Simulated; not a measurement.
Results of a calculation; reference values are marked as such.
Problem. The mean radii <r> (bohr) of the occupied orbitals of an atom or ion are listed with their occupations. Code: a radial shooting solver on a logarithmic mesh with Libxc functionals. Model: Dirac Kohn-Sham, LDA (Slater exchange, VWN5 correlation), spin-unpolarised, spherical densities, finite nucleus; Fermi nuclear charge, rms radius of each element as measured or else 0.836 A^(1/3) + 0.57 fm.

orbital  occ.      <r>
1s1/2       2  0.01163
2s1/2       2  0.04787
2p1/2       2  0.03806
2p3/2       4  0.04975
3s1/2       2   0.1254
3p1/2       2   0.1169
3p3/2       4   0.1378
3d3/2       4   0.1180
3d5/2       6   0.1240
4s1/2       2   0.2702
4p1/2       2   0.2666
4p3/2       4   0.3063
4d3/2       4   0.2993
4d5/2       6   0.3105
4f5/2       6   0.2921
4f7/2       8   0.2975
5s1/2       2   0.5460
5p1/2       2   0.5606
5p3/2       4   0.6438
5d3/2       4   0.7005
5d5/2       6   0.7289
6s1/2       2    1.209
6p1/2       2    1.347
6p3/2       4    1.648
5f5/2       6    1.036
5f7/2       8    1.082
7s1/2       1    3.375

Name the element and its charge. Open shells, if any, fill j = l - 1/2 first.

Solution. Z = 102, nobelium, charge +1: No+ in [Rn] 5f14 7s1. The 1s radius gives Z: for a bare nucleus <r> = (2 gamma + 1)/(2Z) with gamma = sqrt(1 - (Z/c)^2), 0.01145 bohr for Z = 102, and screening makes it slightly larger (0.01163 here). The occupations add up to 101, and the charge is Z minus that.

The calculation behind this took 0.21 s of wall time on one thread (processor not recorded).
